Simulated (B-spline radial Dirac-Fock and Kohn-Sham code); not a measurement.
Model: a relativistic central-field model (Hartree-Slater potential of the initial state, Latter tail, multipole expansion of the photon field, Dirac-Fock thresholds). Program: a radial B-spline solver. Kinetic energies are from the vacuum level. Open shells are spread statistically over j, without multiplet splitting. Without correlation, outer binding energies are uncertain by a few eV, most for open f shells.

**Question.** A free atom or ion in its tabulated ground configuration is ionised with 1430 eV photons and gives these photoelectron lines. Identify it and assign the lines.

```
kinetic energy (eV)  relative cross section
              523.5                    15.1
              653.0                    15.8
              773.2                    48.7
              984.1                    67.5
             1006.5                    99.6
             1268.6                     4.1
             1281.7                    78.5
             1286.6                   100.0
             1314.5                     3.9
             1336.7                    10.0
             1402.3                     8.4
             1404.8                    11.8
             1415.4                    0.53
             1422.8                    0.10
             1424.3                    0.20
```

**Answer.** Pb, [Xe] 4f14 5d10 6s2 6p2. Binding energies are hν less the kinetic energy: 4s 906.5 eV, 4p1/2 777.0 eV, 4p3/2 656.8 eV, 4d3/2 445.9 eV, 4d5/2 423.5 eV, 5s 161.4 eV, 4f5/2 148.3 eV, 4f7/2 143.4 eV, 5p1/2 115.5 eV, 5p3/2 93.33 eV, 5d3/2 27.71 eV, 5d5/2 25.15 eV, 6s 14.59 eV, 6p1/2 7.16 eV, 6p3/2 5.65 eV.

**Question.** A free atom or ion in its tabulated ground configuration is ionised with 6300 eV photons and gives these photoelectron lines. Identify it and assign the lines.

```csv
kinetic energy (eV),relative cross section
914.6,18.9
1275.8,28.4
2106.2,65.9
2676.5,75.5
2843.6,100.0
4895.0,6.5
5057.7,8.4
5274.8,17.1
5535.2,14.5
5575.2,19.1
5919.3,4.1
5929.2,5.1
5974.1,1.7
6038.8,2.1
6088.7,4.0
6186.4,2.7
6193.8,3.5
6259.7,0.37
6268.3,0.67
6289.0,0.049
```

**Answer.** Pa⁺, [Rn] 5f2 7s2. Binding energies are hν less the kinetic energy: 3s 5385.4 eV, 3p1/2 5024.2 eV, 3p3/2 4193.8 eV, 3d3/2 3623.5 eV, 3d5/2 3456.4 eV, 4s 1405.0 eV, 4p1/2 1242.3 eV, 4p3/2 1025.2 eV, 4d3/2 764.8 eV, 4d5/2 724.8 eV, 4f5/2 380.7 eV, 4f7/2 370.8 eV, 5s 325.9 eV, 5p1/2 261.2 eV, 5p3/2 211.3 eV, 5d3/2 113.6 eV, 5d5/2 106.2 eV, 6p1/2 40.30 eV, 6p3/2 31.68 eV, 7s 11.00 eV.

Values without a named source are computed, but for edge energies of neutral atoms, which are taken from tables.

Time and hardware: of two timed runs behind this, the shorter took 3.8 s of wall time and the longer 5.5 s, on one thread of Intel Xeon 6975P-C (Granite Rapids). The hosts were shared with other jobs, which can slow a run.
